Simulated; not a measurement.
Tetramethylammonium tetrafluoroborate (C4H12BF4N) was relaxed with PBE-D4 (def2-SVP) in these states: charge -1 doublet, neutral singlet. The geometries follow in no particular order.

A:

```
atom   x (Å)   y (Å)   z (Å)
  C1  -2.117   0.132   1.218
  N2  -0.789   0.049   0.454
  C3   0.363   0.082   1.426
  C4  -0.670   1.215  -0.493
  C5  -0.732  -1.235  -0.333
  H6  -2.070   1.110   1.771
  H7  -2.909   0.101   0.421
  H8  -2.119  -0.768   1.891
  H9   0.214  -0.790   2.110
 H10   1.302   0.009   0.845
 H11   0.272   1.050   1.979
 H12  -1.543   1.139  -1.186
 H13  -0.734   2.134   0.142
 H14   0.301   1.132  -1.017
 H15  -1.612  -1.212  -1.023
 H16  -0.825  -2.060   0.416
 H17   0.231  -1.259  -0.879
 F18   2.598   1.081  -0.883
 B19   2.704  -0.167  -1.558
 F20   1.604  -0.290  -2.452
 F21   3.915  -0.245  -2.257
 F22   2.618  -1.209  -0.593
```

B:

Cartesian coordinates in Å:
```
C 1.762 -1.426 0.611
N 0.643 -0.514 0.221
C 1.021 0.915 0.519
C -0.598 -0.873 1.002
C 0.365 -0.656 -1.255
H 1.981 -1.293 1.686
H 1.462 -2.471 0.416
H 2.659 -1.176 0.014
H 1.966 1.139 -0.008
H 0.206 1.571 0.155
H 1.156 1.020 1.610
H -0.906 -1.894 0.714
H -0.349 -0.836 2.078
H -1.388 -0.138 0.757
H 0.134 -1.717 -1.463
H 1.269 -0.344 -1.808
H -0.497 -0.010 -1.510
F -1.950 1.820 0.648
B -2.212 1.766 -0.759
F -2.484 0.400 -1.085
F -3.249 2.595 -1.119
F -0.993 2.121 -1.424
```

Problem. Judge from the bond lengths which geometry belongs to which state (an estimate).

Solution. A is the charge -1 doublet (C1–N2 1.534 Å, B19–F21 1.401 Å, C1–H8 1.125 Å); B is the neutral singlet (C1–N2 1.495 Å, B19–F21 1.375 Å, C1–H8 1.105 Å).

At PBE-D4/def2-SVP the highest occupied level of the relaxed charge -1 doublet lies above zero (up to 3.02 eV). By energy differences it is unbound by 0.83 eV (each at its own geometry, against the charge 0 singlet, at PBE0-D4/def2-TZVP) and held by the finite basis.

Of two timed runs behind this (PBE-D4/def2-SVP relaxation; inputs of 22 atoms), the shorter needed 30 s of wall time and the longer 43 s, on 4 threads of Arm Neoverse V2. Launch command: `dft run in.yaml --threads 4 --pin off --events-out ev --progress --plain --max-ram 6963MiB`. The hosts were shared, so the times are rough. The program was a development build.
